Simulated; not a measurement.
Results of a calculation; reference values are marked as such.
The uranium ion U2+, configuration [Rn] 5f2 7p2 (not the ground configuration). Code: a radial shooting solver on a logarithmic mesh with Libxc functionals. Model: scalar-relativistic Kohn-Sham, r2SCAN, spin-polarised, spherical densities, finite nucleus; open shells are filled with parallel spins first (spin-orbit coupling, left out, can overturn this in heavy ions); meta-GGA in the generalised Kohn-Sham scheme; Fermi nuclear charge, rms radius 5.8571 fm.

Normalised radial functions P(r) = r R(r), r in bohr:

```
   r/bohr * 5d down, o 6p up, + 5f down (the largest magnitude, 1.1, reaches the edge; | marks zero, & curves that meet)
 0.001954                             &
 0.003158                             &
 0.005104                             &o
 0.008248                             &o
  0.01322                             +* o
  0.02137                             + * o
  0.03454                             +   &
  0.05581                             |&       *
  0.08948                        o    |  +        *
   0.1446                          o  |  *    +
   0.2337              *              |      o   +
   0.3777                     *       |o   +
   0.6103                 &           |                       *
   0.9785       +                     |     o                    *
    1.581           +                 |       *             o
    2.555                      +      |*         o
     4.13                            +*o
    6.621                             &
     10.7                             &
```

5d down: eigenvalue -123.64 eV, 2 radial nodes at r = 0.156, 0.427 bohr, <r> = 0.879 bohr, 90 % of the charge inside 1.28 bohr. 6p up: eigenvalue -45.114 eV, 4 radial nodes at r = 0.0595, 0.169, 0.389, 0.884 bohr, <r> = 1.73 bohr, 90 % of the charge inside 2.47 bohr. 5f down (empty): eigenvalue -23.926 eV, 1 radial node at r = 0.438 bohr, <r> = 1.34 bohr, 90 % of the charge inside 2.12 bohr.

Run time: the calculation behind this took 0.26 s on one thread (processor not recorded).
